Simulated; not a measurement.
Reactions of CH4CdOS, SMILES `C[S][Cd][OH]`.

Computed with an electronic-structure code on PBE0-D4/def2-TZVP structures; ΔE is electronic, products minus reactants. CCSD(T)/CBS adds triple-zeta CCSD(T) − MP2 to the extrapolated MP2 energy (def2 sets, frozen cores). DFT in def2-TZVPP. B3LYP here is the variant with VWN-RPA as its local correlation; programs differ in this. Elements past krypton have def2 core potentials. For Br, Cd, Ga outer-core shells are correlated without core-valence functions, which leaves a few kJ/mol of doubt a bond. Scalar relativity is left out up to krypton. One conformer a species, not always the lowest.

```tsv
reaction	CCSD(T)/CBS(def2) (eV)
`C[S][Cd][OH]` + `C=C(C)[SiH3]` → `[CH3][Cd][OH]` + `C=C([SiH3])SC`	?
`C[S][Cd][OH]` + `C[O][Ga]([OH])[SH]` → `C[O][Ga]([SH])[O]C` + `[OH][Cd][SH]`	?
`C[S][Cd][OH]` + `B[CH2][AlH][CH3]` → `B[CH2][Al]([CH3])[CH3]` + `[OH][Cd][SH]`	-0.75
`C[S][Cd][OH]` + `[SiH3]O[SiH](Cl)Cl` → `[OH][Cd][O][SiH3]` + `CS[SiH](Cl)Cl`	1.23
`C[S][Cd][OH]` + `O[Si](F)(F)F` → `[OH][Cd][OH]` + `CS[Si](F)(F)F`	1.39
`C[S][Cd][OH]` + `CCC(=O)N(C)C` → `C[S][Cd][N](C)C` + `CCC(=O)O`	0.45
`C[S][Cd][OH]` + `[NH2][Cd][Br]` → `C[S][Cd][NH2]` + `[OH][Cd][Br]`	0.05
```

Fill in the missing values. (An estimate is asked.)

The program gave: `C[S][Cd][OH]` + `C=C(C)[SiH3]` → `[CH3][Cd][OH]` + `C=C([SiH3])SC`: +0.86 eV; `C[S][Cd][OH]` + `C[O][Ga]([OH])[SH]` → `C[O][Ga]([SH])[O]C` + `[OH][Cd][SH]`: +0.37 eV.

Largest T1 diagnostic: 0.017, for `[OH][Cd][OH]`.

Wall times of runs on species here (4 to 18 atoms): PBE0-D4/def2-TZVPP single point (21 runs), 0.5 to 9.5 s each on 2 to 4 threads, plus one NVIDIA H100 GPU for 3 of the runs; PBE0-D4/def2-TZVP vibrational analysis (16 runs), 11 s to 8.4 min each on 2 to 4 threads, plus one NVIDIA H100 GPU for one of the runs. They ran on various AMD EPYC, Arm Neoverse and Intel Xeon processors (where recorded). Some hosts and some GPUs were shared, and the program was a development build.
